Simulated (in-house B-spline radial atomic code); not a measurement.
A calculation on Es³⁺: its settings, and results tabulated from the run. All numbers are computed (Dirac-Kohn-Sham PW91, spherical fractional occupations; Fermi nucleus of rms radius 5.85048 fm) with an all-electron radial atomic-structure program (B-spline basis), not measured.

Command:
```bash
python run_scf.py task.json out
```
Settings (nuclear radius in fm, mass in u):
```
Z                99
configuration    [Rn] 5f10
hamiltonian      dirac
method           pw91,pw91
spin_polarised   False
nucleus          fermi
rms_radius       5.85048
atomic_mass      252.08298
speed_of_light   137.035999084
```

Output (hartree, bohr):
```
 radial grid: 77 intervals, B-splines of order 8, outer radius 51.8919 bohr

 iter        energy (Eh)    residual
    1      -33944.425711    2.15e+00
    2      -33956.155090    8.11e-01
    3      -33969.764753    1.75e-01
    4      -33970.421236    4.99e-02
    5      -33970.485696    3.36e-02
    6      -33970.500725    3.70e-03
    7      -33970.500713    2.27e-03
    8      -33970.500906    4.99e-04
    9      -33970.500915    1.11e-05
   10      -33970.500915    2.84e-07

 total energy                    -33970.50091
 kinetic                           43414.4441
 electron-nucleus                 -89268.4077
 Hartree                           12435.1068
 exchange-correlation               -551.6442

 first-order corrections (not in the total)
   Gaunt                            55.1845
   retardation                      -5.7648
   frequency dependence             -1.4220
   self-energy                      47.0796
   Uehling                         -13.2426
   Wichmann-Kroll                    0.7612
   recoil                            0.0402

 orbital      occ     eigenvalue          <r>       <r^2>       <1/r>     <1/r^2>       r_max    small
 1s1/2      2.000     -5094.4239    0.0122041 0.000211573     140.548     57561.7    0.007066  1.51e-01
 2s1/2      2.000      -979.9132    0.0503159  0.00307541     36.1847     9834.02     0.04325  3.62e-02
 2p1/2      2.000      -948.8337    0.0402437  0.00207669     36.2414     3247.78     0.03013  3.65e-02
 2p3/2      4.000      -744.8706    0.0514779  0.00323301      24.825     849.271     0.04002  2.98e-02
 3s1/2      2.000      -253.8265     0.131496   0.0199637     13.0436      2358.9      0.1226  1.26e-02
 3p1/2      2.000      -239.2903     0.122869   0.0177597     12.9729     814.067      0.1129  1.26e-02
 3p3/2      4.000      -191.3988     0.142964   0.0237914     9.94079     216.194      0.1323  1.06e-02
 3d3/2      4.000      -168.4181      0.12272   0.0176792     9.84517     122.661      0.1011  1.05e-02
 3d5/2      6.000      -159.1440     0.128517    0.019261       9.284     106.108      0.1062  1.00e-02
 4s1/2      2.000       -68.1226     0.283898   0.0911702     5.59798     662.422       0.272  4.70e-03
 4p1/2      2.000       -61.3542     0.280837   0.0899596     5.49413      226.93      0.2671  4.60e-03
 4p3/2      4.000       -48.4126     0.319289     0.11582     4.45552     61.2645      0.3039  3.84e-03
 4d3/2      4.000       -37.6882     0.313235    0.113021     4.28236     33.5482      0.2906  3.63e-03
 4d5/2      6.000       -35.3775     0.324303    0.120913     4.08453     29.0857      0.3008  3.45e-03
 5s1/2      2.000       -16.4158     0.578491     0.37437     2.53715     182.448      0.5544  1.62e-03
 5p1/2      2.000       -13.6310     0.596105    0.399291     2.42711     60.0991      0.5658  1.52e-03
 5p3/2      4.000       -10.3059     0.676906    0.514464     2.03039     16.4092      0.6395  1.23e-03
 4f5/2      6.000       -21.2465     0.307555    0.110027     3.84364     17.8243      0.2515  3.11e-03
 4f7/2      8.000       -20.6089     0.312857    0.113699     3.76942     17.0654      0.2559  3.04e-03
 5d3/2      4.000        -6.2173      0.74132     0.62414     1.81214     8.02961       0.678  1.02e-03
 5d5/2      6.000        -5.7229     0.768941    0.671549     1.73316     6.93887      0.7011  9.57e-04
 6s1/2      2.000        -3.1787      1.26583     1.78929     1.06497     37.4602       1.161  3.99e-04
 6p1/2      2.000        -2.3383       1.3991     2.19751    0.951014     10.7071       1.254  3.24e-04
 6p3/2      4.000        -1.7958      1.64239     3.02763     0.78488     2.75804       1.459  2.33e-04
 5f5/2      4.286        -1.2761       1.0782     1.40488     1.23131     2.64033      0.8342  5.18e-04
 5f7/2      5.714        -1.2059      1.11012     1.49384     1.19626     2.47752      0.8513  4.93e-04
```

Run time, properties included: 4.5 s on 1 thread of Arm Neoverse N1, with other jobs on the host.

For the Dirac Hamiltonian the kinetic term is c α·p + (β - 1)c².
